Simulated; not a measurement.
A set of 12 reactions (ligand exchange), with CCSD(T)/CBS values in kJ/mol:

| reaction | ΔE |
| --- | --- |
| `[SiH3][SiH2]S[SiH3]` + H–F → `F[SiH2]S[SiH3]` + SiH₄ | -133.3 |
| `OC(O)(Cl)[SiH2]Cl` + `S[SiH](Cl)Cl` → `Cl[SiH2]S[SiH](Cl)Cl` + `OC(O)Cl` | -81.5 |
| `NB(F)O[SiH3]` + `OP[SiH3]` → `OP([SiH3])[SiH3]` + `NB(O)F` | 74.9 |
| `O[SiH2][S][GeH3]` + CH₃OH → `CO[SiH2][S][GeH3]` + H₂O | -4.3 |
| `[CH3][Al]([SiH3])[SH]` + `O[SiH3]` → `[CH3][Al]([SiH3])[O][SiH3]` + H₂S | -42.6 |
| `C=C=[C](C)[GaH2]` + `B1CN1` → `[GaH2][N]1BC1` + `C=C=CC` | -54.4 |
| `C[SiH2]OCF` + `[NH2][GeH3]` → `C[SiH2][NH][GeH3]` + `OCF` | 29.8 |
| `[SiH3][SiH2]S[SiH3]` + `BO` → `BO[SiH2]S[SiH3]` + SiH₄ | -90.4 |
| `[SiH3][SiH2]S[SiH3]` + `N=C(O)CO` → `OC/C(O)=N\[SiH3]` + `[SiH3][SiH2]S` | 16.0 |
| `NB(F)O[SiH3]` + NH₃ → `NB(N)O[SiH3]` + H–F | 53.8 |
| `F[SiH2][Si](F)(Cl)Cl` + `OBS` → `F[SiH2]OBS` + `F[SiH](Cl)Cl` | -126.4 |
| `COB[O][GaH2]` + `O[SiH3]` → `COBO[SiH3]` + `[OH][GaH2]` | 14.0 |

Isolated molecules relaxed with PBE0-D4/def2-TZVP; ΔE leaves out vibrations. CCSD(T)/CBS adds triple-zeta CCSD(T) − MP2 to the extrapolated MP2 energy (def2 sets, frozen cores). This one scheme is used for every species. DFT in def2-TZVPP. B3LYP here is the variant with VWN-RPA as its local correlation; programs differ in this. For Ga, Ge outer-core shells are correlated without core-valence functions, which leaves a few kJ/mol of doubt a bond. Scalar relativity is left out up to krypton. Each species was taken in one conformer, which may not be the lowest. Close contacts that the SMILES don't draw, and that count in the energies: Ga···O 2.19 Å in `COB[O][GaH2]`.

(1) Give the mean, mean absolute and largest difference (level minus CCSD(T)/CBS, kJ/mol) for: PBE-D4, r2SCAN-D4, PBE0-D4, B3LYP-D4, ωB97M-V, PBE, r2SCAN, B3LYP, HF/def2-TZVPP, SCS-MP2/def2-TZVPP, SCS-MP2/def2-QZVPP, HF/CBS(def2), MP2/CBS(def2), CCSD/CBS(def2). (Best estimate.)

The largest T1 diagnostic in the set is 0.015, for `[OH][GaH2]` (customary mark 0.02).

CCSD(T)/CBS is a level of theory with its own doubt, and the functionals carry their triple-zeta basis error, so these figures describe this set and don't rank the functionals.

## Answers

(1) The calculation gave: 
```csv
level,mean,mean absolute,largest
PBE-D4,6.1,10.9,30.3
r2SCAN-D4,1.7,3.8,7.9
PBE0-D4,4.2,7.9,19.8
B3LYP-D4,-0.5,3.1,-6.4
ωB97M-V,-0.2,2.8,-9.6
PBE,6.4,10.7,29.1
r2SCAN,1.9,4.2,8.8
B3LYP,-0.1,6.8,-15.9
HF/def2-TZVPP,-5.8,16.3,-35.9
SCS-MP2/def2-TZVPP,-2.6,5.7,-14.2
SCS-MP2/def2-QZVPP,-2.8,5.1,-13.5
HF/CBS(def2),-6.7,17.6,-38.6
MP2/CBS(def2),-1.8,3.0,-6.2
CCSD/CBS(def2),-0.9,2.3,4.9
```

Wall times of runs on species here (2 to 14 atoms): PBE-D4/def2-TZVPP single point (42 runs), 0.2 to 7.5 s each on 2 to 4 threads, plus one NVIDIA H100 GPU for 3 of the runs; B3LYP-D4/def2-TZVPP single point (42 runs), 0.25 to 18 s each on 2 to 4 threads, plus one NVIDIA H100 GPU for 3 of the runs; B97M-V/def2-TZVPP single point (35 runs), 0.45 to 15 s each on 2 to 4 threads; CCSD(T)/def2-QZVPP single point (10 runs), 0.75 s to 8.6 min each on 2 threads, plus one NVIDIA H100 GPU for 2 of the runs; MP2/def2-QZVPP single point (32 runs), 4.2 to 36 s each on 2 to 4 threads, plus one NVIDIA H100 GPU for 3 of the runs; PBE0-D4/def2-TZVP vibrational analysis (35 runs), 0.8 s to 8.5 min each on 2 to 4 threads. They ran on various AMD EPYC, Arm Neoverse and Intel Xeon processors (where recorded). Some hosts and some GPUs were shared, and the program was a development build.
